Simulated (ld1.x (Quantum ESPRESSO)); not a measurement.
**Transferability test, ultrasoft potential for zirconium (Zr)**

```
Element                 : Zr
Generator               : ld1.x (Quantum ESPRESSO) 7.5
Type                    : ultrasoft
Functional              : BP86
Relativity              : scalar-relativistic
Frozen core             : [Ar] 3d10
Valence charge          : 12
Reference configuration : 4s2 4p6 4d2 5s2 5p0
Partial waves           : 4s (bound): rcut 1.55, rcutus 1.75 bohr; 5s (bound): rcut 1.55, rcutus 1.75 bohr; 4p (bound): rcut 1.90, rcutus 2.05 bohr; 5p (bound, empty): rcut 1.90, rcutus 2.05 bohr; 4d (bound): rcut 1.55, rcutus 1.85 bohr; 4d channel at 1.3 Ry: rcut 1.55, rcutus 1.85 bohr
Local potential         : all-electron potential smoothed inside 1.35 bohr (lloc = -1)
Core correction         : Bessel-smoothed model core, default radius (core density twice the valence density)
Augmentation charge     : built from norm-conserving waves at rcut, not smoothed further
```

Energies are relative to the spin-unpolarised reference configuration 4s2 4p6 4d2 5s2 5p0; without spin polarisation the order of configurations can differ from experiment. Not all tests gave a result: test run stopped at test 7 of 7 (negative rho). The frozen-core shift is the all-electron ΔE with the core orbitals held at their reference shape minus the fully relaxed ΔE.

Its overlap operator is not positive definite in a basis up to 400 Ry (lowest eigenvalue p -0.03), so the file is unfit for use: the generalised eigenproblem breaks down once the basis is large enough, and its test numbers describe a broken file.

```
valence configuration  charge  ΔE all-electron (eV)  error AE − PS (meV)  frozen-core shift (meV)
  4s2 4p6 4d2 5s1 5p0      +1                 7.314                 +701                     +0.9
  4s2 4p6 4d2 5s0 5p0      +2                20.416                +1922                     +2.3
  4s2 4p6 4d1 5s0 5p0      +3                43.095                +2028                     +1.6
  4s2 4p6 4d1 5s2 5p0      +1                 7.788                 -831                     -2.1
  4s2 4p5 4d2 5s2 5p0      +1                38.090                -1105                      +15
  4s2 4p6 4d2 5s1 5p1       0                 3.082                 +390                     +0.2
```

Levels in the configuration 4s2 4p6 4d2 5s1 5p1:

```
level  all-electron (eV)  pseudo (eV)
   4s            -55.844      -56.845
   4p            -33.778      -34.716
   4d             -4.773       -5.533
   5s             -5.308       -4.774
   5p             -2.160       -2.027
```

A variational frozen-core shift is positive and of second order in the change. This column holds negative values, so the frozen-core run of ld1.x carries numerical noise or an error of first order here, and the column gives no more than the rough size of the effect.

A Bessel basis up to 400 Ry misses an occupied level by 0.96 Ry, so cutoffs and ghosts were not judged.  The potential misses its own reference levels by up to 1.1 eV, so it is not fit for use.

The run behind this took 3.7 s of wall time on one thread (processor not recorded).
